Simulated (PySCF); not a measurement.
# Cost of excited-state runs on `InChI=1S/C5H7F2N/c6-4(7)3-2-1-5(2,3)8/h2-4H,1,8H2/t2-,3-,5+/m1/s1`

Bonds (- single, = double, # triple, : aromatic): N1-C2 1.399 Å, C2-C3 1.497 Å, C3-C4 1.500 Å, C4-C5 1.506 Å, C5-C6 1.508 Å, C6-F7 1.363 Å, C6-F8 1.359 Å, C4-C2 1.485 Å, C5-C2 1.513 Å. N1 carries H9, H10; C3 carries H11, H12; C4 carries H13; C5 carries H14; C6 carries H15. Stereochemistry as in N[C@@]12C[C@@H]1[C@@H]2C(F)F. H11 is cis to C5 on the ring; H12 is trans to C5 on the ring.

PySCF with density fitting, on 1 thread of an Arm Neoverse V1, shared host. Command: `OMP_NUM_THREADS=1 python excited_run.py task.json out`

Task: How long does each of these runs take, and how much memory?
- magnetisability and related constants, CAM-B3LYP/STO-3G; usual settings
- magnetisability and related constants, CAM-B3LYP/pcSseg-1; isotopologues; writes grids

Result: 
```csv
run,level,basis functions,wall time,peak memory (GiB)
magnetisability and related constants,CAM-B3LYP/STO-3G,47,8.7 s,0.48
magnetisability and related constants,CAM-B3LYP/pcSseg-1,171,49 s,0.79
```
Times from a shared host are rough.
